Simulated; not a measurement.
Correlation energies from several functionals, in hartree. Species: P [Ne] 3s2 3p3; Tc+ [Kr] 4d5 5s1; Cr [Ar] 3d5 4s1; Ac+ [Rn] 7s2; Ac3+ [Rn]. Calculated with a radial shooting solver on a logarithmic mesh with Libxc functionals: non-relativistic Kohn-Sham, PBE, spin-polarised, spherical densities, point nucleus. Every spin shell is full or empty, so the densities are truly spherical. Functionals are evaluated on that one density, not self-consistently.

| functional | P | Tc+ | Cr | Ac+ | Ac3+ |
|---|---|---|---|---|---|
| PW92 | -1.1127 | -3.8810 | -1.9372 | -9.2524 | -9.1867 |
| VWN5 | -1.1184 | -3.8990 | -1.9469 | -9.2886 | -9.2230 |
| Wigner | -0.68831 | -2.0915 | -1.1087 | -4.7472 | -4.6735 |
| Chachiyo | -1.0902 | -3.8238 | -1.9004 | -9.1552 | -9.0911 |
| PBE | -0.52490 | -2.1176 | -0.98345 | -5.4632 | -5.4263 |
| LYP | -0.56727 | -2.0317 | -1.0081 | -4.7853 | -4.7394 |
| P86 | -0.59554 | -2.4006 | -1.1169 | -6.1499 | -6.0976 |
| PW91 | -0.57626 | -2.2954 | -1.0736 | -5.8601 | -5.8217 |
| AM05 | -1.0070 | -3.6064 | -1.7754 | -8.7299 | -8.6727 |
| OP (B88) | -0.54324 | -1.9626 | -0.96754 | -4.6903 | -4.6595 |
| TPSS | -0.53001 | -2.1154 | -0.98359 | -5.4614 | -5.4239 |
| revTPSS | -0.54490 | -2.1422 | -1.0024 | -5.5085 | -5.4665 |
| r2SCAN | -0.52818 | -2.1350 | -1.0007 | -5.5308 | -5.4690 |

Run times: 5 timed runs behind this needed 0.21 to 0.47 s of wall time each (median 0.3 s), on one thread (processor not recorded).
